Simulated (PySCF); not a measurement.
Gas-phase reaction: 3 Si(OH)3OCH3 + 2 C3H6 (cyclic) + 3 SiH2 ⇌ 3 SiO(OH)2 + 3 (CH3)3SiOH

Computed with PySCF and rigid-rotor harmonic-oscillator thermochemistry at 1 bar. † marks an energy on the PBE0/def2-TZVP geometry and frequencies; other levels use their own. MP2 and CCSD(T) freeze the core. 6-31G* has spherical d functions here. All species are closed-shell singlets. B3LYP is the form with VWN-RPA correlation. Si(OH)3OCH3, SiO(OH)2: computed as isolated molecules; such fragments, hydroxides, amides, oligomers or adducts are transient or little studied in the gas. MP2 isn't extrapolated to the basis-set limit. CCSD(T) isn't extrapolated to the basis-set limit.

```
level              ΔH°(298 K), kJ
-----------------  --------------
B3LYP/6-31G*                 -746
B3LYP/def2-TZVP†             -846
BLYP/def2-TZVP†              -867
CCSD(T)/def2-SVP†               ?
HF/def2-TZVP†                -693
M06-2X/def2-TZVP†            -803
MP2/def2-SVP†                -812
MP2/def2-TZVPP†                 ?
PBE/def2-SVP                    ?
PBE0/def2-TZVP                  ?
LDA/def2-TZVP†               -929
```

Question: Fill in the missing entries.

Answer: 
- CCSD(T)/def2-SVP†, ΔH°(298 K), kJ: -700
- MP2/def2-TZVPP†, ΔH°(298 K), kJ: -962
- PBE/def2-SVP, ΔH°(298 K), kJ: -804
- PBE0/def2-TZVP, ΔH°(298 K), kJ: -874
